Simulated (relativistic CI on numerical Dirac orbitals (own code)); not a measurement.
## Line list: Forbidden lines, Lr VI

These numbers are calculated, not measured: Dirac-Coulomb-Breit CI, orbitals from a KLI potential per configuration, a model potential for QED, valence Slater integrals scaled by 0.85, P86 correlation energy added to each configuration (own radial code, finite nucleus).

Configuration list (outside the closed core [Xe] 4f14): 5d¹⁰5f¹²6s²6p⁶, 5d¹⁰5f¹³6s²6p⁵, 5d¹⁰5f¹²6s²6p⁵6d, 5d¹⁰5f¹¹6s²6p⁶6d, 5d¹⁰5f¹¹6s²6p⁶7s, 5d¹⁰5f¹¹6s²6p⁶5g, 5d¹⁰5f¹¹6s²6p⁶7p, 5d¹⁰5f¹²6s²6p⁵7s, 5d¹⁰5f¹¹6s²6p⁶7d, 5d¹⁰5f¹¹6s²6p⁶8s, 5d¹⁰5f¹¹6s²6p⁶6f, 5d¹⁰5f¹¹6s²6p⁶8d, 5d¹⁰5f¹¹6s²6p⁶9s, 5d¹⁰5f¹³6s6p⁶, 5d¹⁰5f¹²6s6p⁶6f, 5d¹⁰5f¹²6s²6p⁵7d, 5d¹⁰5f¹²6s²6p⁵8s, 5d¹⁰5f¹¹6s²6p⁶6g, 5d¹⁰5f¹²6s²6p⁵9s, 5d¹⁰5f¹¹6s6p⁶7s², 5d⁹5f¹³6s²6p⁶, 5d¹⁰5f¹⁴6p⁶, 5d¹⁰5f¹⁴6p⁵6d. Double excitations out of closed p, d and f shells are left out; levels of such configurations are missing from the list, as are those of other unlisted configurations, and high levels can miss mixing partners.

| λ vac (Å) | Lower | Upper | Type | A (s⁻¹) | E lower (cm⁻¹) | E upper (cm⁻¹) |
| --- | --- | --- | --- | --- | --- | --- |
| 899.89 | 5d¹⁰5f¹²6s²6p⁶ ³F4 [2] | 5d¹⁰5f¹³6s²6p⁵ ¹D2 [17] | E2 | 2.67e+02 | 3577.6 | 114701.7 |
| 910.39 | 5d¹⁰5f¹²6s²6p⁶ ³H5 [4] | 5d¹⁰5f¹³6s²6p⁵ ³G4 [20] | E2 | 3.80e+02 | 19728.9 | 129572.1 |
| 988.53 | 5d¹⁰5f¹²6s²6p⁶ ³H6 [1] | 5d¹⁰5f¹³6s²6p⁵ ³G5 [16] | E2 | 5.44e+02 | 0.0 | 101160.6 |
| 997.35 | 5d¹⁰5f¹²6s²6p⁶ ³H6 [1] | 5d¹⁰5f¹³6s²6p⁵ ³F4 [15] | E2 | 8.10e+02 | 0.0 | 100265.2 |
| 999.19 | 5d¹⁰5f¹²6s²6p⁶ ³F4 [5] | 5d¹⁰5f¹³6s²6p⁵ ³F2 [19] | E2 | 3.71e+02 | 23809.7 | 123890.4 |
| 1010.6 | 5d¹⁰5f¹²6s²6p⁶ ³F3 [6] | 5d¹⁰5f¹³6s²6p⁵ ³F2 [19] | E2 | 3.37e+02 | 24934.7 | 123890.4 |
| 1012.2 | 5d¹⁰5f¹²6s²6p⁶ ¹D2 [3] | 5d¹⁰5f¹³6s²6p⁵ ¹D2 [17] | E2 | 4.78e+02 | 15907.1 | 114701.7 |
| 1017.2 | 5d¹⁰5f¹²6s²6p⁶ ³H5 [4] | 5d¹⁰5f¹³6s²6p⁵ ³F3 [18] | E2 | 5.17e+02 | 19728.9 | 118034.6 |
| 1034.3 | 5d¹⁰5f¹²6s²6p⁶ ³F4 [2] | 5d¹⁰5f¹³6s²6p⁵ ³F4 [15] | E2 | 2.46e+02 | 3577.6 | 100265.2 |
| 1040.1 | 5d¹⁰5f¹²6s²6p⁶ ³F4 [2] | 5d¹⁰5f¹³6s²6p⁵ ¹F3 [14] | E2 | 5.38e+02 | 3577.6 | 99718.3 |
| 1061.3 | 5d¹⁰5f¹²6s²6p⁶ ³F4 [5] | 5d¹⁰5f¹³6s²6p⁵ ³F3 [18] | E2 | 2.14e+02 | 23809.7 | 118034.6 |
| 1139.9 | 5d¹⁰5f¹²6s²6p⁶ ¹I6 [9] | 5d¹⁰5f¹³6s²6p⁵ ³G4 [20] | E2 | 3.86e+02 | 41847.6 | 129572.1 |
| 2389.6 | 5d¹⁰5f¹²6s²6p⁶ ³H6 [1] | 5d¹⁰5f¹²6s²6p⁶ ¹I6 [9] | M1 | 7.39e+01 | 0.0 | 41847.6 |
| 3215.1 | 5d¹⁰5f¹²6s²6p⁶ ³F3 [6] | 5d¹⁰5f¹²6s²6p⁶ ¹D2 [12] | M1 | 2.48e+02 | 24934.7 | 56038.2 |
| 3519.7 | 5d¹⁰5f¹³6s²6p⁵ ³G5 [16] | 5d¹⁰5f¹³6s²6p⁵ ³G4 [20] | M1 | 3.01e+02 | 101160.6 | 129572.1 |
| 4307.8 | 5d¹⁰5f¹²6s²6p⁶ ³H5 [4] | 5d¹⁰5f¹²6s²6p⁶ ³H4 [10] | M1 | 2.56e+02 | 19728.9 | 42942.5 |
| 4682.3 | 5d¹⁰5f¹²6s²6p⁶ ³F4 [2] | 5d¹⁰5f¹²6s²6p⁶ ³F3 [6] | M1 | 1.51e+02 | 3577.6 | 24934.7 |
| 4947.0 | 5d¹⁰5f¹¹6s²6p⁶6d ⁵L°10 [32] | 5d¹⁰5f¹¹6s²6p⁶6d ⁵L°9 [76] | M1 | 2.45e+02 | 182657.7 | 202871.8 |
| 5068.7 | 5d¹⁰5f¹²6s²6p⁶ ³H6 [1] | 5d¹⁰5f¹²6s²6p⁶ ³H5 [4] | M1 | 1.97e+02 | 0.0 | 19728.9 |
| 5177.4 | 5d¹⁰5f¹¹6s²6p⁶6d ³L°9 [24] | 5d¹⁰5f¹¹6s²6p⁶6d ⁵L°8 [45] | M1 | 1.95e+02 | 171848.2 | 191162.9 |

Terms are leading LS components. Brackets give the number of a level in order of energy, since labels repeat. The list gives strong lines, with weight on those to low levels, among the lowest 400 of 5422 levels, so that lines to higher ones, which can be the strongest, are missing. Levels whose partners in the same complex of configurations lie outside the list can be far off, and so can their lines. Rates are taken at the computed energies, electric ones in the length gauge.

At this charge configurations can still be misplaced by up to about 7 % of their energy. Levels and lines within the n = 5 or 6 shells can be off by up to 10 % or somewhat more, and those that change n by about 2 %, since core polarisation is missing. Levels that differ in their count of f electrons can be misplaced by several ten thousand cm⁻¹, since the correlation energy of f electrons is missing or only estimated; rates across such gaps can be off by orders of magnitude.

LS names give the leading component of a level, which can be under half, so a name can repeat, a term be missing and a line seem to break the LS rules.

Cost: the calculation behind this took 7.4 s on one thread of Arm Neoverse V2. The host was shared with other jobs, which can slow a run.
